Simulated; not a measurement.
The numbers below are computed, except where a source is named.
Initial-state core-level shifts of the lawrencium ion Lr2+ when its valence configuration changes from [Rn] 5f14 7s1. Code: a radial shooting solver on a logarithmic mesh with Libxc functionals. Model: Dirac Kohn-Sham, PBE, spin-unpolarised, spherical densities, finite nucleus; open shells fill j = l - 1/2 first; Fermi nuclear charge, rms radius 5.95 fm (estimated from 0.836 A^(1/3) + 0.57 fm). Shifts are changes of the shell-averaged eigenvalues in eV (positive: less bound); the change of the density at the nucleus, which sets a Mossbauer isomer shift, is in e/bohr^3, on a base of 1.574e+07.

valence                2s       3p       5d       6s  density at nucleus
5f13 6d1 7s1       -6.146   -6.567   -6.009   -4.161                +315
5f13.5 7s1 7p0.5   -4.584   -4.766   -4.528   -3.652                +228
5f14 6d1           +1.775   +1.743   +1.787   +1.846                -604
5f13.5 7s0.5 7p1   -5.133   -5.313   -5.078   -4.204                 -41
5f13.5 7s1.5       -4.030   -4.213   -3.973   -3.095                +492
5f13 7s2           -8.217   -8.598   -8.065   -6.231               +1032
5f13 6d1 7p1       -7.229   -7.649   -7.094   -5.249                -231
5f12 7s2 7p1      -18.067  -18.882  -17.597  -13.623               +1649
5f12 7s1 7p2      -19.092  -19.908  -18.620  -14.635               +1020

Cost: 10 timed runs behind this needed 0.2 to 0.23 s of wall time each (median 0.22 s), on one thread (processor not recorded).
